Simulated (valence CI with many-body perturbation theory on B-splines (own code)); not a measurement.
**Energy levels of Lr21+**

Level of theory: configuration interaction combined with many-body perturbation theory (CI+MBPT): four valence electrons over a frozen Dirac-Fock core [Xe] 4f14 5d10, a basis of 7 s, 7 p, 7 d, 7 f, 4 g, 2 h functions for each j, with the one-electron correlation potential Σ1, the two-electron term Σ2, the three-electron term Σ3, Breit, model QED; selected CI, second order for the rest, scaled by the run's own slope (own B-spline code, finite nucleus).

No measured spectrum was set against this ion. As an estimate, terms of the open shell hold to a few per cent of their energy, and close levels can change places; configurations with another count of f electrons can be misplaced by thousands of cm⁻¹.

Levels 1 to 45 of 209, with energies above the lowest level, (5f5/2^2 6s^2) J=4. "Leading %" is the weight of the configuration and term that name the level; weights of strongly mixed levels are sums over their largest components and can fall short. In the jj column 3d3/2^4 stands for four electrons in 3d with j = 3/2. Lifetimes count E1, E2, E3, M1 and M2 decay at the calculated energies, and are blank where another channel may lead or the interval is too uncertain; long ones can be off by a factor of two.

```csv
No.,Configuration,Term,J,E (eV),Leading %,Lifetime,Second component,Leading jj
1,5f²6s²,³H,4,0.000,82,,16 % 5f²6s² ¹G,5f5/2^2 6s^2 (98 %)
2,5f²6s²,³F,2,1.430,74,909 s,22 % 5f²6s² ¹D,5f5/2^2 6s^2 (94 %)
3,5f²6s²,³H,5,3.974,99,1.38 ms,,5f5/2 5f7/2 6s^2 (99 %)
4,5f²6s²,¹G,4,4.828,44,3.88 ms,40 % 5f²6s² ³F,5f5/2 5f7/2 6s^2 (98 %)
5,5f²6s²,³F,3,4.851,99,2.31 ms,,5f5/2 5f7/2 6s^2 (99 %)
6,5f²6s²,³P,0,5.510,81,1.27 s,18 % 5f²6s² ¹S,5f5/2^2 6s^2 (91 %)
7,5f²6s²,³H,6,6.496,64,8.15 ms,35 % 5f²6s² ¹I,5f5/2 5f7/2 6s^2 (72 %)
8,5f²6s²,³P,2,7.039,45,1.92 ms,34 % 5f²6s² ¹D,5f5/2 5f7/2 6s^2 (91 %)
9,5f²6s²,³P,1,8.085,99,4.51 ms,,5f5/2 5f7/2 6s^2 (99 %)
10,5f²6s²,³F,4,9.210,57,988 μs,39 % 5f²6s² ¹G,5f7/2^2 6s^2 (99 %)
11,5f²6s²,¹I,6,9.595,64,1.17 ms,35 % 5f²6s² ³H,5f7/2^2 6s^2 (72 %)
12,5f²6s²,³P,2,11.589,51,921 μs,42 % 5f²6s² ¹D,5f7/2^2 6s^2 (96 %)
13,5f³6s,⁵I°,4,13.872,76,4.32 μs,21 % 5f³6s ³H°,5f5/2^3 6s (88 %)
14,5f³6s,⁵I°,5,15.069,55,3.49 μs,18 % 5f³6s ³H°,5f5/2^3 6s (79 %)
15,5f²6s²,¹S,0,16.505,81,327 μs,18 % 5f²6s² ³P,5f7/2^2 6s^2 (91 %)
16,5f³6s,⁵F°,1,16.688,55,376 ns,34 % 5f³6s ³D°,5f5/2^3 6s (85 %)
17,5f³6s,⁵F°,2,17.198,36,484 ns,26 % 5f³6s ³D°,5f5/2^3 6s (83 %)
18,5f³6s,⁵I°,6,17.799,82,10.0 μs,8 % 5f³6s ³I°,5f5/2^2 5f7/2 6s (88 %)
19,5f³6s,⁵G°,2,18.161,66,19.6 μs,20 % 5f³6s ³F°,5f5/2^3 6s (81 %)
20,5f³6s,⁵I°,5,18.482,38,1.83 μs,23 % 5f³6s ³I°,5f5/2^2 5f7/2 6s (75 %)
21,5f³6s,⁵G°,3,18.806,35,1.40 μs,23 % 5f³6s ⁵F°,5f5/2^3 6s (69 %)
22,5f³6s,³G°,4,19.485,32,1.19 μs,22 % 5f³6s ³H°,5f5/2^2 5f7/2 6s (89 %)
23,5f³6s,⁵S°,2,19.617,38,892 ns,34 % 5f³6s ⁵F°,5f5/2^2 5f7/2 6s (92 %)
24,5f³6s,⁵I°,7,19.703,71,11.2 μs,19 % 5f³6s ³K°,5f5/2^2 5f7/2 6s (61 %)
25,5f6s²6p,³G,3,19.723,72,141 μs,20 % 5f6s²6p ¹F,5f5/2 6s^2 6p1/2 (99 %)
26,5f³6s,⁵F°,3,19.769,48,1.50 μs,30 % 5f³6s ⁵G°,5f5/2^2 5f7/2 6s (92 %)
27,5f³6s,³I°,5,20.090,44,1.25 μs,24 % 5f³6s ³G°,5f5/2^2 5f7/2 6s (98 %)
28,5f³6s,⁵F°,4,20.831,52,1.03 μs,13 % 5f³6s ¹G°,5f5/2^2 5f7/2 6s (77 %)
29,5f³6s,³K°,6,20.962,54,2.13 μs,35 % 5f³6s ³I°,5f5/2^2 5f7/2 6s (94 %)
30,5f³6s,⁵F°,1,20.974,27,320 ns,23 % 5f³6s ³P°,5f5/2^2 5f7/2 6s (86 %)
31,5f6s²6p,³F,2,21.131,48,143 μs,30 % 5f6s²6p ¹D,5f5/2 6s^2 6p1/2 (98 %)
32,5f³6s,⁵I°,8,21.153,49,22.9 ms,38 % 5f³6s ³K°,5f5/2^2 5f7/2 6s (59 %)
33,5f³6s,³F°,2,21.160,26,363 ns,20 % 5f³6s ⁵S°,5f5/2^2 5f7/2 6s (78 %)
34,5f³6s,⁵G°,4,21.286,57,1.48 μs,12 % 5f³6s ¹G°,5f5/2^2 5f7/2 6s (84 %)
35,5f³6s,³G°,3,21.461,52,699 ns,11 % 5f³6s ⁵D°,5f5/2^2 5f7/2 6s (84 %)
36,5f³6s,⁵D°,0,21.891,67,6.22 μs,33 % 5f³6s ³P°,5f5/2^2 5f7/2 6s (99 %)
37,5f³6s,³D°,3,21.990,24,578 ns,20 % 5f³6s ⁵G°,5f5/2^2 5f7/2 6s (81 %)
38,5f³6s,⁵G°,5,22.277,33,418 ns,27 % 5f³6s ⁵F°,5f5/2^2 5f7/2 6s (60 %)
39,5f³6s,³H°,6,22.400,38,308 ns,33 % 5f³6s ⁵G°,5f5/2^2 5f7/2 6s (73 %)
40,5f³6s,³L°,7,22.401,45,17.7 μs,23 % 5f³6s ³K°,5f5/2^2 5f7/2 6s (86 %)
41,5f³6s,⁵D°,2,22.410,45,495 ns,31 % 5f³6s ³F°,5f5/2^2 5f7/2 6s (97 %)
42,5f³6s,⁵D°,1,22.549,44,420 ns,20 % 5f³6s ¹P°,5f5/2^2 5f7/2 6s (96 %)
43,5f³6s,³G°,3,23.207,52,569 ns,22 % 5f³6s ⁵D°,5f5/2^2 5f7/2 6s (92 %)
44,5f³6s,¹K°,7,23.226,36,756 ns,28 % 5f³6s ³K°,5f5/2 5f7/2^2 6s (50 %)
45,5f³6s,³I°,5,23.377,47,347 ns,22 % 5f³6s ¹H°,5f5/2^2 5f7/2 6s (77 %)
```

Where two levels of one J and parity lie close, their mixing, g and order are uncertain.

The ionisation energy to 5f6s² ²F°5/2 of the next ion comes out as 469.25 eV (NIST: 487 ± 25 eV (theoretical)). All 209 levels together are meant to be complete up to 47.483 eV.

The run behind this took 7.3 min on one thread of Intel Xeon at 2.3 GHz. The host was shared with other jobs.
